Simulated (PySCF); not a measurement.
Intended: C$_{2}$H$_{6}$Be (SMILES [CH3][Be][CH3]), singlet, at a GFN2-xTB geometry (such geometries of metal compounds can be far from the true shape), HF/6-311G** (PySCF).

Here is a job for PySCF.
```python
from pyscf import gto, scf

mol = gto.M(
    atom='''
Be    0.00743945    0.00179797   -0.02008394
C     1.34325800    0.16961268   -1.09841030
H     2.06285984   -0.64799185   -1.04315004
H     1.93940669    1.06889496   -0.94047812
H     1.05888718    0.21201450   -2.15043463
C    -1.33744142   -0.18725458    1.04331116
H    -1.90774025   -1.10115211    0.87291218
H    -2.07641473    0.61189152    0.97592364
Hh    -1.07164775   -0.22468519    2.10024171
''',
    basis='6-311g**',
    verbose=4,
)

mf = scf.RHF(mol)
mf.kernel()
```

Output, abridged:

```
Traceback (most recent call last):
  File "input.py", line 3, in <module>
  File "site-packages/pyscf/gto/mole.py", line 119, in M
  File "site-packages/pyscf/gto/mole.py", line 2558, in build
  File "site-packages/pyscf/gto/mole.py", line 394, in format_atom
  File "site-packages/pyscf/gto/mole.py", line 394, in <listcomp>
  File "site-packages/pyscf/gto/mole.py", line 373, in str2atm
  File "site-packages/pyscf/data/elements.py", line 1218, in _atom_symbol
RuntimeError: Unsupported atom symbol HH
```

Task: What went wrong, and how is it mended?

Result: The element symbol of atom 9 was typed as Hh. The program stops before any SCF cycle: `RuntimeError: Unsupported atom symbol HH`. Mend: type H.
```diff
-Hh    -1.07164775   -0.22468519    2.10024171
+H    -1.07164775   -0.22468519    2.10024171
 ''',
```
The mended run converges to -93.89360 Eh.
